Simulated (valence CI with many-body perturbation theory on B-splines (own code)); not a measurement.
**Which ion has this spectrum?**

A relativistic CI+MBPT calculation for an atom or ion with 41 electrons gives these levels (cm⁻¹):

```
   J  Parity        E     g
 5/2    even        0  1.23
 5/2    even   611187  1.32
 7/2    even   664479  1.17
 3/2    even   673276  1.11
11/2    even   675313  1.09
 9/2    even   699663  1.13
 5/2    even   718251  1.12
 7/2    even   736576  1.06
 1/2    even   740651  1.70
 3/2    even   826466  0.81
 5/2    even  1268751  1.34
 7/2    even  1313081  1.21
11/2    even  1319060  1.09
 9/2    even  1326280  1.14
```

The energies are calculated, and their last digits are not significant.

Problem. Which is it?
A. Md60+
B. Cm55+
C. No61+
D. Es58+

Solution. D. Es58+, ground level (4d3/2^4 4d5/2) J=5/2.

Cost: the run behind this took 3.5 min of wall time on one thread of Arm Neoverse V2. The host was shared with other jobs.
